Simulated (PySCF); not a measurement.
Here is a job for PySCF.
```python
from pyscf import gto, scf, dft

mol = gto.M(
    atom='''
C     0.685555    0.025060   -0.033260
O    -0.671254   -0.121865   -0.005443
H    -1.098199    0.739235   -0.058755
H     1.128206    0.974578    0.202513
H     1.226693   -0.889257    0.099351
''',
    basis='pc-1',
    charge=0,
    spin=1,
    verbose=5,
)

mf = dft.UKS(mol)
mf.xc = 'pbe0'
mf = mf.density_fit(auxbasis='def2-universal-jkfit')
mf.kernel()
mf.analyze()
```

Question: Estimate the <S^2> that DF-PBE0/pc-1 run with PySCF returns for this input.

Answer: 0.754

Question: What is the computed dipole moment (DF-PBE0/pc-1)?

Answer: 1.59 D

Question: What is the computed nuclear repulsion energy (DF-PBE0/pc-1)?

Answer: 35.3490 Eh

Question: Predict the HOMO energy from DF-PBE0/pc-1.

Answer: -5.11 eV

Question: What total energy does DF-PBE0/pc-1 give?

Answer: -114.9067 Eh

These values belong to the state on which the SCF converged, which isn't shown to be the lowest.
